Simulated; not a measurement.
Reaction (redistribution): `C[CH2][In]([F])[SH]` + `CO[SiH](S)Cl` → `[F][In]([SH])[SH]` + `CC[SiH](Cl)OC`

Program: an electronic-structure code. Geometries: PBE0-D4/def2-TZVP. ΔE: electronic, gas phase. CCSD(T)/CBS adds triple-zeta CCSD(T) − MP2 to the extrapolated MP2 energy (def2 sets, frozen cores). DFT in def2-TZVPP. Elements past krypton have def2 core potentials. For In outer-core shells are correlated without core-valence functions, which leaves a few kJ/mol of doubt a bond. One conformer a species, not always the lowest.

```
             level  ΔE (kJ/mol)
            B2PLYP        -48.4
          PBE-QIDH        -49.6
           r2SCANh        -49.8
  CCSD(T)/def2-SVP        -58.4
    MP2/def2-TZVPP        -44.3
SCS-MP2/def2-TZVPP        -46.3
    MP2/def2-QZVPP        -43.4
      HF/CBS(def2)        -63.6
```

**Question.** What does CCSD(T)/CBS give? (Best estimate.)

**Answer.** The program gave: -46.2 kJ/mol. The listed levels differ from it by -2.2, -3.4, -3.6, -12.2, 1.9, -0.1, 2.8, -17.4 kJ/mol.

Largest T1 diagnostic among the species: 0.015.

At CCSD(T), def2-SVP lies −12.2 kJ/mol from the extrapolated value and def2-TZVPP −1.4 kJ/mol. Leaving LDA and LC-ωPBE aside and taking each functional with its dispersion term where it has one, the values, not all of them listed here, spread over 10.9 kJ/mol, from BHLYP-D4 to PBE-D4. In def2-TZVPP, CCSD(T) changes the Hartree–Fock value by +16.2 kJ/mol (the triples alone add +1.9 kJ/mol) and MP2 changes it by +19.5 kJ/mol.

CCSD(T)/CBS has its own doubt, a few kJ/mol and more with outer-core shells, so smaller differences from it don't rank the levels.

Wall times of runs on species here (6 to 15 atoms): LC-wPBE/def2-TZVPP single point (3 runs), 1.8 to 14 s each on 2 to 4 threads, plus one NVIDIA H100 GPU for one of the runs; PBE0-D4/def2-TZVP vibrational analysis (3 runs), 57 s to 6.2 min each on 2 to 4 threads, plus one NVIDIA H100 GPU for one of the runs. They ran on AMD EPYC 7R13 or Arm Neoverse V2 (where recorded). Some hosts and some GPUs were shared, so the times are rough. The program was a development build.
